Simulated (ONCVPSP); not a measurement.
# Pseudopotential generation for erbium (Er): ONCV, LDA (Perdew-Zunger), scalar-relativistic.

- Element: erbium (Er)
- Generator: ONCVPSP 4.0.1
- Type: optimised norm-conserving Vanderbilt (ONCV)
- Functional: LDA (Perdew-Zunger)
- Relativity: scalar-relativistic
- Frozen core: [Kr]
- Valence charge: 32
- Reference configuration: 4d10 4f12 5s2 5p6 6s1 (charge +1)
- Partial waves: 5s+6s: rc 2.30 bohr, ncon 3, nbas 7, qcut 6.6 1/bohr, 2 projectors; 5p: rc 1.85 bohr, ncon 4, nbas 7, qcut 5.8 1/bohr, 1 projector; 4d: rc 0.75 bohr, ncon 5, nbas 10, qcut 24.3 1/bohr, 1 projector; 4f: rc 1.20 bohr, ncon 4, nbas 8, qcut 11.7 1/bohr, 1 projector
- Local potential: polynomial inside 0.65 bohr (lpopt 5, dvloc0 1 Ha)
- Core correction: polynomial model core, fcfact 0.55

Problem. Estimate the cutoffs (Ha) at which the residual kinetic energy of the hardest occupied pseudo-wave falls to 1 and 0.1 mHa per electron.

Solution. 135 Ha and 203 Ha.

Problem. What does a ghost test show?

Solution. Ghosts flagged at negative energy: s at -643.0 eV, p at -329.4 eV; GHOST(+) flagged for s at 105.8 eV. A true bound ghost makes a file unfit for plane-wave use.

Tests left out (the all-electron energies of this program are off by 10 to 40 meV for near-neutral 4f atoms).

The ONCVPSP run behind this took 5.1 s (wall time) on one thread (processor not recorded).
